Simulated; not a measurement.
Breaking the In1–H2 bond in H6InN (SMILES N.[InH3]) (multiplicity 1 held, fragments rigid). Energies count from the point at 1.741 Å.
Geometry at that point (charge 0, multiplicity 1):
```xyz
8

In    -0.320    -0.050     0.236
H      0.540    -0.803     1.550
H     -0.724     1.640     0.353
H     -1.211    -1.054    -0.872
N      1.619     0.251    -1.196
H      1.356     0.696    -2.069
H      2.048    -0.642    -1.414
H      2.315     0.833    -0.743
```

R- and RO- levels are restricted; in cc, def2 and unpolarised 6-31G sets they are followed outwards from rest. Active spaces are followed from a long bond inwards. Curves can end on different states.

Cores are frozen in the correlated methods. Filled d and f shells under p-block atoms count as core.

Codes used: unnamed code (Gaussian orbitals). Values without a source in brackets are computed. In def2 rows elements past Kr take small-core potentials, without spin–orbit coupling.

R-PBE/def2-TZVPP gives 92.72 kcal/mol for the energy at R = 5.572 Å.

**Question.** How do the other levels lie against it? Give each less PBE: R-r2SCAN/def2-TZVPP, R-B3LYP/def2-TZVPP, R-wB97X-V/def2-TZVPP, R-MP2/def2-TZVPP, R-CCSD(T)/def2-TZVPP, SC-NEVPT2 on CASSCF(2,2)/def2-TZVPP, FIC-MRCISD+Q on CASSCF(2,2)/def2-TZVPP.

**Answer.** R-r2SCAN/def2-TZVPP 8.43; R-B3LYP/def2-TZVPP 9.15; R-wB97X-V/def2-TZVPP 37.89; R-MP2/def2-TZVPP 17.80; R-CCSD(T)/def2-TZVPP -32.55; SC-NEVPT2 on CASSCF(2,2)/def2-TZVPP -18.98; FIC-MRCISD+Q on CASSCF(2,2)/def2-TZVPP -15.59 kcal/mol. 4 of 7 lie above PBE; the widest gap is to R-wB97X-V/def2-TZVPP. At this length R-CCSD(T) falls well below both multireference levels, which is a failure of coupled cluster on a closed-shell reference for a broken bond and not the bond's true energy.

Doubts at one or more of the structures used: a restricted determinant that unrestricted orbitals would lower (R-PBE/def2-TZVPP, R-r2SCAN/def2-TZVPP, R-B3LYP/def2-TZVPP, R-wB97X-V/def2-TZVPP, R-MP2/def2-TZVPP, R-CCSD(T)/def2-TZVPP); other coupled-cluster roots lie near (R-CCSD(T)/def2-TZVPP); T1 above 0.05 (R-CCSD(T)/def2-TZVPP).

The program is an electronic-structure code.
